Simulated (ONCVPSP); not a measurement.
zinc: ONCV pseudisation with PBE, non-relativistic reference atom.

zinc, optimised norm-conserving Vanderbilt (ONCV), made with ONCVPSP 4.0.1 (PBE, non-relativistic). Core [Ne], reference 3s2 3p6 3d10 4s1.5 (charge +0.5). Waves: 3s+4s: rc 1.10 bohr, ncon 4, nbas 8, qcut 9.3 1/bohr, 2 projectors; 3p: rc 1.10 bohr, ncon 4, nbas 8, qcut 12.1 1/bohr, 3 projectors, debl 1.6 Ha; 3d: rc 0.95 bohr, ncon 5, nbas 9, qcut 19.1 1/bohr, 3 projectors, debl 0.8 Ha; f scattering state at 0.4 Ha: rc 1.05 bohr, ncon 4, nbas 9, qcut 11.9 1/bohr, 1 projector. Local part: polynomial inside 0.60 bohr (lpopt 5, dvloc0 3 Ha). Core correction: Teter function fitted to the true core (icmod 2), fcfact 0.4.

In the p channel the program set the typed energies aside and used -3.195, 0.250, 1.850 Ha.

All-electron outer shells of the reference configuration (PBE, non-relativistic, ld1.x):

```json
{"shell": "2p", "level (eV)": "-1002.34", "outermost node (bohr)": "–", "outermost maximum (bohr)": "0.15"}
{"shell": "3s", "level (eV)": "-129.59", "outermost node (bohr)": "0.28", "outermost maximum (bohr)": "0.60"}
{"shell": "3p", "level (eV)": "-86.94", "outermost node (bohr)": "0.25", "outermost maximum (bohr)": "0.60"}
{"shell": "3d", "level (eV)": "-15.11", "outermost node (bohr)": "–", "outermost maximum (bohr)": "0.56"}
{"shell": "4s", "level (eV)": "-9.62", "outermost node (bohr)": "0.86", "outermost maximum (bohr)": "2.06"}
```

Q: Estimate the cutoffs (Ha) at which the residual kinetic energy of the hardest occupied pseudo-wave falls to 1 and 0.1 mHa per electron.

A: 131 Ha and 149 Ha.

Q: Does the potential have ghost states?

A: No bound ghost flagged; GHOST(+) flagged for s at 379.0 eV.

Q: Which valence shell sets the plane-wave cutoff?

A: 3d: 131 Ha for 1 mHa per electron, against 50 Ha for 3p.

Q: Tests: 3s2 3p6 3d10 4s2; 3s2 3p6 3d10 4s1; 3s2 3p6 3d10 4s0; 3s2 3p6 3d9 4s0. Which has the largest error in its energy relative to the reference configuration, and how large is it?

A: 3s2 3p6 3d10 4s0, with +1.3 meV (all-electron minus pseudo) on +23.90 eV.

The ONCVPSP run behind this needed 11 s on one thread (processor not recorded).
